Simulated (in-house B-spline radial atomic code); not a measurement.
## The californium ion Cf⁵⁺: [Rn] 5f7

Computed with an all-electron radial atomic-structure program (B-spline basis): Dirac-Kohn-Sham HSE06, spherical fractional occupations, exact exchange averaged over the configuration, Fermi nucleus of rms radius 5.84348 fm.

Screening seen three ways: the hydrogenic charge with the same mean radius, Z_r = [3n² - l(l+1)]/(2<r>), the one with the same energy, Z_e = n√(-2ε), and Slater's rules. Values are occupation-weighted means over j. An effective charge above Z reflects the relativistic contraction of the inner shells.

```csv
shell,electrons,ε (eV),<r> (bohr),Z_r,Z_e,Slater
1s,2,-135390,0.0124,120.95,99.75,97.70
2s,2,-26017,0.05116,117.28,87.46,93.85
2p,6,-21653,0.0484,103.30,79.79,93.85
3s,2,-6770.9,0.1336,101.06,66.92,86.75
3p,6,-5551.5,0.1382,90.47,60.60,86.75
3d,10,-4373.4,0.1278,82.13,53.79,76.85
4s,2,-1848.2,0.2886,83.15,46.62,70.25
4p,6,-1442.7,0.311,73.96,41.19,70.25
4d,10,-1005.4,0.3245,64.71,34.39,58.85
4f,14,-590.02,0.3159,56.98,26.34,47.45
5s,2,-475.89,0.5905,63.51,29.57,40.35
5p,6,-343.95,0.6613,55.19,25.14,40.35
5d,10,-196.24,0.7686,44.89,18.99,26.85
6s,2,-118.63,1.259,42.88,17.72,14.30
6p,6,-83.342,1.499,35.35,14.85,14.30
5f,7,-67.949,1.044,30.16,11.17,17.90
```

The least bound orbital is 5f7/2 at -67.11 eV, while the most diffuse is 6p3/2 (<r> = 1.564 bohr against 1.054 bohr): energy order and size order differ.

Spin-orbit splittings of the orbital energies (j = l + 1/2 above j = l - 1/2 when positive): 2p 5267 eV, 3p 1236 eV, 3d 240.7 eV, 4p 333.6 eV, 4d 59.97 eV, 4f 16.38 eV, 5p 84.86 eV, 5d 12.85 eV, 6p 16.21 eV, 5f 1.949 eV.

For the 1s electron the small component carries 14.8 % of the norm, the zero-frequency Breit interaction raises the level by 639.7 eV, self-energy by 455.7 eV, and vacuum polarisation lowers it by 125.3 eV.

Time and hardware: the calculation behind this took 8.2 s (wall time) on one thread (processor not recorded).
